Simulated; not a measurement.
The same path of ClH3Sn + H4Si (10 atoms, charge 0, multiplicity 1) was run twice with different band settings. Lost on the way: Sn1–H2, Si6–H10. Made: Sn1–Si6, H2–H10.

Method: RKS PBE-D4/def2-SVP.

Relaxed end points:

```xyz
10
Properties=species:S:1:pos:R:3
Sn -0.320 -0.640 -0.162
H -0.610 -1.027 1.492
H 1.354 -0.501 -0.544
Cl -1.271 1.519 -0.511
H -1.161 -1.687 -1.242
Si 1.358 2.975 1.432
H 2.494 3.575 2.219
H 1.672 3.077 -0.031
H 0.089 3.707 1.763
H 1.233 1.527 1.825
```

```xyz
10
Properties=species:S:1:pos:R:3
Sn 0.243 0.512 -0.614
H -0.005 -0.057 2.883
H 1.412 -0.138 -1.712
Cl -1.479 1.437 -1.989
H -0.517 -0.767 0.270
Si 1.075 2.503 0.806
H 2.235 2.080 1.666
H 1.515 3.598 -0.124
H -0.046 2.992 1.676
H 0.403 0.366 3.379
```

Common settings: movable images 7; climbing image yes; optimiser quadratic models (default); start path through a guess of the saddle point; force threshold 0.03 eV/Å; iteration limit 60; end points relaxed.

| run | spring |
| --- | --- |
| 1 | 5.0 eV/Å² |
| 2 | 0.1 eV/Å² |

Q: What does each run give, and how far can it be trusted?

A: Run 1: converged after 26 iterations, highest image 2.415 eV above the first end. Beside the main top the profile has a ripple of under 15 meV (maxima at images 4, 7), which may be a very shallow well or noise. Neighbouring images differ by up to 2.4 eV, so the band resolves the path poorly. A vibrational analysis at the climbing image gives one clearly imaginary mode, 1411i cm⁻¹: a first-order saddle point.
Run 2: converged after 33 iterations, highest image 2.415 eV above the first end. Beside the main top the profile has a ripple of under 15 meV (maxima at images 4, 7), which may be a very shallow well or noise. Neighbouring images differ by up to 2.4 eV, so the band resolves the path poorly. Another band between the same ends (7 images) ends at a top of the same energy, where a vibrational analysis finds 1 clearly imaginary mode.
The orbitals stay closed-shell, which can raise the energy where a bond breaks towards radicals; this wasn't checked here.

Wall times: PBE-D4/def2-SVP relaxation (2 runs, 10 atoms), 26 to 31 s each; PBE-D4/def2-SVP vibrational analysis, 71 s; PBE-D4/def2-SVP path search (2 runs, 10 atoms), 6.4 to 7.6 min each. They ran on 2 threads of Intel Xeon Platinum 8259CL (Skylake/Cascade Lake). Launch command: `dft run input.yaml --threads 2 --pin off --max-ram 3072MiB --backend cpu --events-out ev --progress --plain --runs-dir out`. Each time covers all that its run computed. The hosts were shared, and the program was a development build.
